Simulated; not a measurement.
Species: Ar2+. Configuration: [Ne] 3s2 3p4.

All-electron calculation, scalar-relativistic Kohn-Sham, PBE, spin-polarised, spherical densities, finite nucleus; open shells are filled with parallel spins first; Fermi nuclear charge, rms radius 3.4274 fm. Program: a radial shooting solver on a logarithmic mesh with Libxc functionals.

Energy parts (hartree):
total: -527.63118
kinetic: 530.45389
electron-nucleus: -1242.62886
Hartree: 214.53088
exchange-correlation: -29.98709

Orbitals (lengths in bohr, moments of r in powers of bohr):
orbital,occ.,eigenvalue (hartree),<r>,<r^2>
1s up,1,-115.8071,0.08573,0.009889
1s down,1,-115.7904,0.08572,0.009887
2s up,1,-12.01919,0.4138,0.2032
2s down,1,-12.00437,0.4136,0.2030
2p up,3,-9.55998,0.3762,0.1759
2p down,3,-9.53866,0.3761,0.1757
3s up,1,-1.89850,1.326,2.019
3s down,1,-1.80185,1.334,2.049
3p up,3,-1.34019,1.458,2.485
3p down,1,-1.24883,1.479,2.567

The highest occupied level is 3p down at -33.982 eV. For comparison, the ionisation energy in NIST's Atomic Spectra Database is 40.74 eV (semi-empirical). In exact Kohn-Sham theory the highest level is minus the ionisation energy, but local and semilocal functionals leave it too shallow, through self-interaction and a potential that decays too fast; potentials with the right tail come closer. The spin density at the nucleus is -0.1358 e/bohr^3 (1s -0.3612, 2s 0.1537, 3s 0.0716).

Cost: the run behind this took 0.14 s of wall time on one thread (processor not recorded).
